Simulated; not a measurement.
The numbers below are computed, except where a source is named.
The nuclear charge of the protactinium ion Pa+ is varied continuously with 90 electrons held in [Rn] 5f2 7s2. Level of theory: Dirac Kohn-Sham, BLYP, spin-unpolarised, spherical densities, point nucleus; open shells fill j = l - 1/2 first (a radial shooting solver on a logarithmic mesh with Libxc functionals). By the Hellmann-Feynman theorem dE/dZ = E(electron-nucleus)/Z, the electronic potential at the nucleus.

Z,E (hartree),E(electron-nucleus)/Z (hartree),HOMO,e(HOMO) (eV),<r> HOMO (bohr)
90.1,-26613.5971,-759.480,5f5/2,-0.248,2.113
90.2,-26689.6192,-760.962,5f5/2,-0.981,1.952
90.3,-26765.7895,-762.442,5f5/2,-1.841,1.856
90.4,-26842.1077,-763.922,5f5/2,-2.778,1.786
90.5,-26918.5739,-765.403,5f5/2,-3.776,1.729
90.6,-26995.1883,-766.884,5f5/2,-4.824,1.682
90.7,-27071.9508,-768.367,5f5/2,-5.915,1.642
90.8,-27148.8617,-769.851,5f5/2,-7.045,1.606
90.9,-27225.9211,-771.337,5f5/2,-8.210,1.575
91,-27303.1292,-772.825,5f5/2,-9.409,1.546
91.1,-27380.4861,-774.314,7s1/2,-10.305,3.720
91.2,-27457.9921,-775.805,7s1/2,-11.012,3.672
91.3,-27535.6473,-777.299,7s1/2,-11.732,3.626
91.4,-27613.4519,-778.794,7s1/2,-12.465,3.582
91.5,-27691.4062,-780.291,7s1/2,-13.210,3.539
91.6,-27769.5103,-781.791,7s1/2,-13.968,3.498
91.7,-27847.7644,-783.292,7s1/2,-14.738,3.458
91.8,-27926.1688,-784.796,7s1/2,-15.520,3.420
91.9,-28004.7237,-786.302,7s1/2,-16.314,3.382
92,-28083.4294,-787.811,7s1/2,-17.119,3.347

The central difference of E at Z = 91 is -772.825 hartree, to compare with the third column; the second derivative is -14.9 hartree. No converged solution with all levels bound was reached at Z = 90.

Cost: 21 timed runs behind this (1 unconverged or failed) lasted 0.2 to 2.2 s of wall time each (median 0.2 s), on one thread (processor not recorded).
